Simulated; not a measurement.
Neutral xenon, configuration [Xe].

All-electron calculation, scalar-relativistic Kohn-Sham, B86b exchange with PBE correlation, spin-polarised, spherical densities, point nucleus. Program: a radial shooting solver on a logarithmic mesh with Libxc functionals.

Energy parts (hartree):
| part | energy |
|---|---|
| total | -7448.08928 |
| kinetic | 7832.74037 |
| electron-nucleus | -18026.48217 |
| Hartree | 2933.02994 |
| exchange-correlation | -187.37742 |

Orbitals (lengths in bohr, moments of r in powers of bohr; r(90%) holds 90 % of the orbital's charge):
orbital  occ.  eigenvalue (hartree)      <r>      <r^4>   <1/r>  r(90%)
1s          2             -1263.342  0.02665  2.433e-06   58.12  0.0480
2s          2             -196.6120   0.1146  0.0004120   13.33   0.177
2p          6             -176.4092   0.1003  0.0002986   12.73   0.163
3s          2             -40.21690   0.3064    0.01747   4.793   0.450
3p          6             -33.69282   0.3044    0.01833   4.553   0.456
3d         10             -24.02154   0.2809    0.01583   4.311   0.441
4s          2              -7.25847   0.7167     0.4934   1.951    1.03
4p          6              -5.19309   0.7648     0.6726   1.790    1.12
4d         10              -2.18324   0.8768      1.368   1.512    1.33
5s          2              -0.72608    1.862      23.79  0.7029    2.72
5p          6              -0.30310    2.312      64.67  0.5611    3.48

The highest occupied level is 5p at -8.248 eV. The density falls to 0.001 e/bohr^3 at r = 4.41 bohr. Summed over all electrons, <r^2> = 60.94 bohr^2, which gives a Langevin (diamagnetic) susceptibility term of -48.3 x 10^-6 cm^3/mol.

Run time: the calculation behind this took 0.3 s of wall time on one thread (processor not recorded).
